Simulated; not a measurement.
Abridged output of a molecular run:

```
Functional definition: HF
1683 factors; integrals over basis functions are off by at most 1.2e-3 eV
mean field evaluation 1: about -69594.1839 eV, gradient 3.9e1 eV
mean field evaluation 2: about -69594.3162 eV, gradient 3.9e1 eV
mean field evaluation 4: about -69598.6978 eV, gradient 3.4e0 eV
mean field evaluation 8: about -69598.7547 eV, gradient 2.2e-1 eV
mean field -69598.75485285 eV, -2557.7070651118 hartree, gradient 1.6e-6 eV, S^2 0.000000; 0 other end points of the search recorded, 0 dependent functions left out
16 core orbitals not correlated: weight in the atoms' cores, before any rotation towards them, 1.000 or more for the frozen orbitals, at most 0.000 for the correlated occupied ones
reference -69598.75485285 eV, -2557.7070651118 hartree; 18, 18 occupied and 258, 258 virtual orbitals, 1683 factors
second order -20.23762180 eV of doubles, -0.00000000 eV of singles
cycle   1  -21.13080534 eV  change   -8.9e-1 eV  update   9.6e-2
cycle   2  -21.74835778 eV  change   -6.2e-1 eV  update   2.9e-2
cycle   3  -21.80200018 eV  change   -5.4e-2 eV  update   1.1e-2
cycle   4  -21.79850987 eV  change    3.5e-3 eV  update   2.9e-3
cycle   5  -21.79779384 eV  change    7.2e-4 eV  update   1.0e-3
cycle   6  -21.79730089 eV  change    4.9e-4 eV  update   3.2e-4
cycle   7  -21.79725845 eV  change    4.2e-5 eV  update   1.1e-4
cycle   8  -21.79728720 eV  change   -2.9e-5 eV  update   4.0e-5
perturbative correction -0.76400648 eV, -0.0280767203 hartree
Total energy: -69621.31614653 eV, -2558.5361773618 hartree
```

Its atoms:

```xyz
14

C     1.9662   -0.4943    0.1518
Al    0.1073   -0.7317   -0.4597
C    -0.6010    0.4153   -1.8980
As   -1.1546    0.3833    1.6190
H     2.2506    0.5586    0.2432
H     2.6540   -0.9434   -0.5744
H     2.1643   -0.9813    1.1115
H    -0.5911   -2.1569   -0.2178
H    -0.2149    0.0753   -2.8662
H    -1.6925    0.3840   -1.9688
H    -0.3003    1.4623   -1.7909
H    -2.6635    0.4066    1.6361
H    -0.9531    1.8266    2.0175
H    -0.9714   -0.2045    2.9969
```

(1) Which basis set was used?
A. def2-QZVPP
B. cc-pV(D+d)Z
C. def2-SVPD
D. def2-TZVPP

(2) Write the keys of the input that set method, charge and spin (a neutral closed shell needs none for the last two).

## Answers

(1) D. It gives 292 functions.

(2) 
```yaml
correlation: {method: ccsd_t}
```

Wall-clock times of runs on this molecule (14 atoms): CCSD(T)/def2-SVP single point, 3.5 s; CCSD(T)/def2-TZVPP single point, 70 s. They ran on 4 threads of Intel Xeon 6975P-C. The hosts were shared with other jobs. The program was a development build.
